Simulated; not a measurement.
CH6B2O, SMILES `CBBO`. Charge 0, multiplicity 1.

Cartesian coordinates in Å:
```
C 0.818 -0.073 1.245
B 0.028 -0.652 0.030
B -0.344 0.206 -1.367
O -1.440 0.967 -1.626
H 1.504 -0.789 1.706
H 1.330 0.876 1.082
H 0.044 0.108 2.010
H -0.312 -1.806 0.111
H 0.444 0.162 -2.285
H -2.073 1.002 -0.905
```

Task: What are the harmonic wavenumbers in cm⁻¹ at PBE0-D4/def2-TZVP (finite differences of forces, unscaled)? (An estimate is asked.)

Result: the program gave: 93, 118, 207, 259, 589, 611, 688, 800, 881, 923, 1006, 1034, 1137, 1192, 1300, 1377, 1425, 1469, 2516, 2545, 2994, 3084, 3134, 3873.

Task: Is this a minimum?

Result: Yes, all 24 modes are real.

Task: Give the ideal-gas thermochemistry at 298.15 K and 1 bar (rigid rotor, harmonic oscillator; point group C1, symmetry number 1).

Result: Zero-point energy 198.9 kJ/mol; H(298) − E = 217.3 kJ/mol; entropy 314.2 J/(mol·K), of which translation 159.0, rotation 102.8, vibration 52.4; G(298) − E = 123.6 kJ/mol. Modes under 100 cm⁻¹ are hindered rotations or soft bends, so the harmonic entropy is rough.

Wall-clock times of runs on this molecule (10 atoms): PBE0-D4/def2-TZVP relaxation, 25 s; PBE0-D4/def2-TZVP vibrational analysis, 98 s. They ran on 2 threads of Arm Neoverse V2. The hosts were shared, and the program was a development build.
